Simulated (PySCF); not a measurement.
## Electronic structure of U⁺ (uranium, charge +1) at the B97-3 level

Configuration: [Rn] 5f3 6d2, one real determinant (an excited configuration). Computed with PySCF 2.14 in ANO-RCC-VTZP (9s8p6d4f2g1h, 120 functions), with scalar relativity by spin-free X2C-1e.

- Total energy: -27985.57 hartree
- One-electron energy: -37964.46 hartree
- Hartree (Coulomb) energy: 10464.51 hartree
- Exchange-correlation energy: -485.62 hartree
- ⟨S²⟩: 8.7527
- ⟨L²⟩: 45.979
- Sum of ⟨r⟩: 53.22 bohr
- Sum of ⟨r²⟩: 74.67 bohr²
- Traceless quadrupole moment −½Σ⟨3z² − r²⟩ along its main axis: -0.134 e·bohr²
- Langevin diamagnetic susceptibility: -59.1 ×10⁻⁶ cm³/mol
- Time after the integrals: about 8 core-seconds

```json
{"shell": "1s β", "electrons": "1", "mean orbital energy (hartree)": "-4248.93502", "spread (hartree)": "0", "rms radius, mean of both spins (bohr)": "0.0153"}
{"shell": "1s α", "electrons": "1", "mean orbital energy (hartree)": "-4248.93494", "spread (hartree)": "0", "rms radius, mean of both spins (bohr)": "0.0153"}
{"shell": "2s α", "electrons": "1", "mean orbital energy (hartree)": "-796.31079", "spread (hartree)": "0", "rms radius, mean of both spins (bohr)": "0.0619"}
{"shell": "2s β", "electrons": "1", "mean orbital energy (hartree)": "-796.30922", "spread (hartree)": "0", "rms radius, mean of both spins (bohr)": "0.0619"}
{"shell": "2p α", "electrons": "3", "mean orbital energy (hartree)": "-667.35469", "spread (hartree)": "0.00070", "rms radius, mean of both spins (bohr)": "0.0583"}
{"shell": "2p β", "electrons": "3", "mean orbital energy (hartree)": "-667.35324", "spread (hartree)": "0.00077", "rms radius, mean of both spins (bohr)": "0.0583"}
{"shell": "3s α", "electrons": "1", "mean orbital energy (hartree)": "-202.11252", "spread (hartree)": "0", "rms radius, mean of both spins (bohr)": "0.158"}
{"shell": "3s β", "electrons": "1", "mean orbital energy (hartree)": "-202.10123", "spread (hartree)": "0", "rms radius, mean of both spins (bohr)": "0.158"}
{"shell": "3p α", "electrons": "3", "mean orbital energy (hartree)": "-165.99411", "spread (hartree)": "0.00208", "rms radius, mean of both spins (bohr)": "0.163"}
{"shell": "3p β", "electrons": "3", "mean orbital energy (hartree)": "-165.98184", "spread (hartree)": "0.00308", "rms radius, mean of both spins (bohr)": "0.163"}
{"shell": "3d α", "electrons": "5", "mean orbital energy (hartree)": "-132.22588", "spread (hartree)": "0.00227", "rms radius, mean of both spins (bohr)": "0.150"}
{"shell": "3d β", "electrons": "5", "mean orbital energy (hartree)": "-132.21404", "spread (hartree)": "0.00455", "rms radius, mean of both spins (bohr)": "0.150"}
{"shell": "4s α", "electrons": "1", "mean orbital energy (hartree)": "-52.08149", "spread (hartree)": "0", "rms radius, mean of both spins (bohr)": "0.340"}
{"shell": "4s β", "electrons": "1", "mean orbital energy (hartree)": "-52.07265", "spread (hartree)": "0", "rms radius, mean of both spins (bohr)": "0.340"}
{"shell": "4p α", "electrons": "3", "mean orbital energy (hartree)": "-40.15003", "spread (hartree)": "0.00427", "rms radius, mean of both spins (bohr)": "0.366"}
{"shell": "4p β", "electrons": "3", "mean orbital energy (hartree)": "-40.14187", "spread (hartree)": "0.00464", "rms radius, mean of both spins (bohr)": "0.366"}
{"shell": "4d α", "electrons": "5", "mean orbital energy (hartree)": "-27.41215", "spread (hartree)": "0.00452", "rms radius, mean of both spins (bohr)": "0.384"}
{"shell": "4d β", "electrons": "5", "mean orbital energy (hartree)": "-27.40263", "spread (hartree)": "0.00824", "rms radius, mean of both spins (bohr)": "0.384"}
{"shell": "4f α", "electrons": "7", "mean orbital energy (hartree)": "-14.21512", "spread (hartree)": "0.01867", "rms radius, mean of both spins (bohr)": "0.384"}
{"shell": "4f β", "electrons": "7", "mean orbital energy (hartree)": "-14.19937", "spread (hartree)": "0.00909", "rms radius, mean of both spins (bohr)": "0.384"}
{"shell": "5s α", "electrons": "1", "mean orbital energy (hartree)": "-11.86544", "spread (hartree)": "0", "rms radius, mean of both spins (bohr)": "0.708"}
{"shell": "5s β", "electrons": "1", "mean orbital energy (hartree)": "-11.82491", "spread (hartree)": "0", "rms radius, mean of both spins (bohr)": "0.708"}
{"shell": "5p α", "electrons": "3", "mean orbital energy (hartree)": "-8.13132", "spread (hartree)": "0.00793", "rms radius, mean of both spins (bohr)": "0.794"}
{"shell": "5p β", "electrons": "3", "mean orbital energy (hartree)": "-8.07782", "spread (hartree)": "0.01215", "rms radius, mean of both spins (bohr)": "0.794"}
{"shell": "5d α", "electrons": "5", "mean orbital energy (hartree)": "-3.97986", "spread (hartree)": "0.00911", "rms radius, mean of both spins (bohr)": "0.943"}
{"shell": "5d β", "electrons": "5", "mean orbital energy (hartree)": "-3.90205", "spread (hartree)": "0.02462", "rms radius, mean of both spins (bohr)": "0.943"}
{"shell": "6s α", "electrons": "1", "mean orbital energy (hartree)": "-2.05722", "spread (hartree)": "0", "rms radius, mean of both spins (bohr)": "1.57"}
{"shell": "6s β", "electrons": "1", "mean orbital energy (hartree)": "-1.97673", "spread (hartree)": "0", "rms radius, mean of both spins (bohr)": "1.57"}
{"shell": "6p α", "electrons": "3", "mean orbital energy (hartree)": "-1.13377", "spread (hartree)": "0.00251", "rms radius, mean of both spins (bohr)": "1.93"}
{"shell": "6p β", "electrons": "3", "mean orbital energy (hartree)": "-1.05392", "spread (hartree)": "0.01055", "rms radius, mean of both spins (bohr)": "1.93"}
{"shell": "5f α", "electrons": "3", "mean orbital energy (hartree)": "-0.39423", "spread (hartree)": "0.00600", "rms radius, mean of both spins (bohr)": "1.64"}
{"shell": "6d α", "electrons": "2", "mean orbital energy (hartree)": "-0.31616", "spread (hartree)": "0.00045", "rms radius, mean of both spins (bohr)": "3.21"}
```

⟨L²⟩ = 45.98 against 90 for a pure M term, so this real determinant mixes terms. Spin-orbit coupling, absent here, splits the open shell strongly.

Densities and radii are taken from the X2C orbitals without a picture-change correction, which distorts them close to the nucleus.
